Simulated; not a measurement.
Species: Am I. Configuration: [Rn] 5f7 7s2. All-electron calculation, non-relativistic Kohn-Sham, LDA (Slater exchange, Perdew-Wang correlation), spin-polarised, spherical densities, point nucleus; open shells are filled with parallel spins first (spin-orbit coupling, left out, can overturn this in heavy ions); relativity is left out, which matters for an element this heavy. Program: a radial shooting solver on a logarithmic mesh with Libxc functionals.

Unscreened Slater integrals over Kohn-Sham orbitals (hartree). They are taken over the spin-up orbitals.

integral       value
F0(7s,7s)    0.19365
F0(7s,5f)    0.24975
G3(7s,5f)  0.0089827
F0(7s,6p)    0.24217
G1(7s,6p)   0.014950
F0(7s,6s)    0.24473
G0(7s,6s)  0.0084865
F0(5f,5f)    0.76605
F2(5f,5f)    0.37964
F4(5f,5f)    0.24741
F6(5f,5f)    0.18146
F0(5f,6p)    0.56835
F2(5f,6p)    0.23637
G2(5f,6p)    0.14065
G4(5f,6p)    0.10563
F0(5f,6s)    0.62084
G3(5f,6s)    0.15297
F0(6p,6p)    0.49140
F2(6p,6p)    0.26802
F0(6p,6s)    0.51988
G1(6p,6s)    0.35584
F0(6s,6s)    0.55533

Derived for the open shells (J is the average intra-shell exchange parameter used in DFT+U). 5f: F4/F2 = 0.652, F6/F2 = 0.478, J = (286 F2 + 195 F4 + 250 F6)/6435 = 0.03142 hartree.

Run time: the run behind this took 0.26 s of wall time on one thread (processor not recorded).
